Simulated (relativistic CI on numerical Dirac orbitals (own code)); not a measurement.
## Radial parameters of Pu⁶⁸⁺

Calculated at this level of theory: Dirac-Coulomb-Breit CI, orbitals from a KLI potential per configuration, a model potential for QED, unscaled Slater integrals (own radial code, finite nucleus).

Slater integrals F^k, G^k are unscaled and averaged over j, outside the closed core [Ne]; ζ comes from projecting the Hamiltonian with its Breit term on Σ l·s of the shell.

- 3s2.3p6.3d8: F^2(3d,3d) = 793500, F^4(3d,3d) = 512220, ζ(3d) = 685360 cm⁻¹; <r>(3d) = 0.1285, <r^2>(3d) = 0.01914 (bohr units).
- 3s2.3p5.3d9: ζ(3p) = 5.656e+06, F^2(3p,3d) = 692710, G^1(3p,3d) = 741050, G^3(3p,3d) = 492190, ζ(3d) = 681560 cm⁻¹; <r>(3p) = 0.1409, <r^2>(3p) = 0.02317, <r>(3d) = 0.1286, <r^2>(3d) = 0.01917 (bohr units).
- 3s2.3p4.3d10: F^2(3p,3p) = 682130, ζ(3p) = 5.6551e+06 cm⁻¹; <r>(3p) = 0.141, <r^2>(3p) = 0.0232 (bohr units).

Question: Give the Racah parameters of the d shell in 3s2.3p6.3d8.

Answer: B = F²/49 − 5F⁴/441 = 10386 cm⁻¹ and C = 35F⁴/441 = 40652 cm⁻¹.

Averages of the first 10 configurations, taken without configuration mixing, which lowers the lowest level and can move excited configurations by several eV; other configurations of the list can lie among them:

| Configuration | Parity | States | Average energy above the lowest level (eV) |
| --- | --- | --- | --- |
| 3s2.3p6.3d8 | even | 45 | 178.9 |
| 3s2.3p5.3d9 | odd | 60 | 1171.3 |
| 3s2.3p4.3d10 | even | 15 | 2174.8 |
| 3s.3p6.3d9 | even | 20 | 2226.9 |
| 3p6.3d10 | even | 1 | 4289.9 |
| 3s.3p5.3d10 | odd | 12 | 3216.9 |
| 3s2.3p6.3d7.4s | even | 240 | 3225.1 |
| 3s2.3p6.3d7.4p | odd | 720 | 3626.9 |
| 3s2.3p4.3d9.4s | even | 300 | 5196.7 |
| 3s2.3p6.3d7.4d | even | 1200 | 4006.3 |

The run behind this took 2.6 s on one thread (processor not recorded).
